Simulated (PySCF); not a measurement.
Intended: H$_{2}$BO$_{3}$, charge -1, singlet, at a GFN2-xTB geometry (a state made from the parent by changing its charge) (in this run its highest filled SCF level lies above zero, so its values depend strongly on the basis, on diffuse functions most of all), CCSD/STO-3G (PySCF).

Here is a job for PySCF.
```python
from pyscf import gto, scf, cc

mol = gto.M(
    atom='''
O     1.38853713   -0.51590583    0.01051031
B     0.20908749   -0.07768568    0.00158265
O    -1.00172711   -0.92452147
O    -0.15521681    1.35437970    0.00929466
H    -1.79094674   -0.38149600   -0.00178848
H    -1.10723642    1.45830523   -0.02014885
''',
    basis='sto-3g',
    charge=-1,
    verbose=4,
)

mf = scf.RHF(mol)
mf.kernel()

mycc = cc.CCSD(mf)
mycc.kernel()
print('E(CCSD) = %.10f' % mycc.e_tot)
```

It wrote (shortened):

```
Traceback (most recent call last):
  File "input.py", line 3, in <module>
  File "site-packages/pyscf/gto/mole.py", line 119, in M
  File "site-packages/pyscf/gto/mole.py", line 2558, in build
  File "site-packages/pyscf/gto/mole.py", line 394, in format_atom
  File "site-packages/pyscf/gto/mole.py", line 394, in <listcomp>
  File "site-packages/pyscf/gto/mole.py", line 372, in str2atm
ValueError: Coordinates error in O    -1.00172711   -0.92452147
```

Q: Why isn't this the intended calculation, and what should change?

A: The z coordinate of atom 3 was lost. The program stops before any SCF cycle: `ValueError: Coordinates error in O    -1.00172711   -0.92452147`. Mend: give three coordinates.
```diff
-O    -1.00172711   -0.92452147
+O    -1.00172711   -0.92452147   -0.01805196
```
The mended run converges to -247.18714 Eh.
